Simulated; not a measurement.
Reactions of `B[CH]([AlH2])BN`.

Calculated with an electronic-structure code (gas phase, PBE0-D4/def2-TZVP geometries, no zero-point term in ΔE). CCSD(T)/CBS is the MP2 limit (def2-TZVPP, def2-QZVPP) plus CCSD(T) − MP2 in def2-TZVPP, frozen cores. This one scheme is used for every species, atoms too. Double bonds are as drawn, so ΔE can hold a change between cis and trans. DFT in def2-TZVPP. Open shells (•) are unrestricted, without spin–orbit coupling. Spin–orbit coupling would lower the free atoms: a little for Al, B, C. Bonds to Se are less sure, by a few kJ/mol each and by 10 to 20 or more in all where they break to atoms, as the def2 sets lack core-valence functions. Scalar relativity is left out up to krypton. One conformer a species, not always the lowest. Close contacts that the SMILES don't draw, and that count in the energies: H···Al 2.01 Å in `B[CH](B)[AlH2]`.

| reaction | ωB97M-V (kcal/mol) | ωB97X-V (kcal/mol) | CCSD(T)/CBS(def2) (kcal/mol) |
| --- | --- | --- | --- |
| `B[CH]([AlH2])BN` + CH₃NH₂ → `C[NH][AlH2]` + `BCBN` | -9.6 | -10.7 | -10.2 |
| `B[CH]([AlH2])BN` + `BC(F)F` → `NBC(F)F` + `B[CH](B)[AlH2]` | -10.5 | -10.0 | -10.9 |
| `B[CH]([AlH2])BN` + `[SiH3][SeH]` → `NB[Se][SiH3]` + `B[CH2][AlH2]` | -4.7 | -5.6 | -6.4 |
| `B[CH]([AlH2])BN` + `N=CO` → `N=COBN` + `B[CH2][AlH2]` | -15.5 | -16.2 | -16.1 |
| `B[CH]([AlH2])BN` + `C[SiH](N)Cl` → `C[SiH](Cl)[NH][AlH2]` + `BCBN` | -11.2 | -12.3 | -12.2 |
| `B[CH]([AlH2])BN` + H₂ → `B[CH2][AlH2]` + `BN` | 3.9 | 2.8 | 3.7 |
| `B[CH]([AlH2])BN` + `NCS` → `[AlH2][NH]CS` + `BCBN` | -11.5 | -12.6 | -12.2 |
| `B[CH]([AlH2])BN` + `C/C=C/S` → `C/C=C\[S][AlH2]` + `BCBN` | -14.2 | -14.6 | -14.6 |
| `B[CH]([AlH2])BN` → Al• + 2 B• + C• + 8 H• + N• | 1103.3 | 1100.2 | 1091.6 |
| `B[CH]([AlH2])BN` + HCl → `NBCl` + `B[CH2][AlH2]` | -12.8 | -13.7 | -12.9 |

Largest T1 diagnostic: 0.018, for Al•.

Wall times of runs on species here (2 to 13 atoms): PBE0-D4/def2-TZVPP single point (22 runs), 0.05 to 5.5 s each on 2 to 4 threads; PBE0-D4/def2-TZVP vibrational analysis (18 runs), 0.15 s to 3 min each on 2 threads, plus one NVIDIA H100 GPU for one of the runs. They ran on various AMD EPYC and Arm Neoverse processors (where recorded). Some hosts and some GPUs were shared, so the times are rough. The program was a development build.
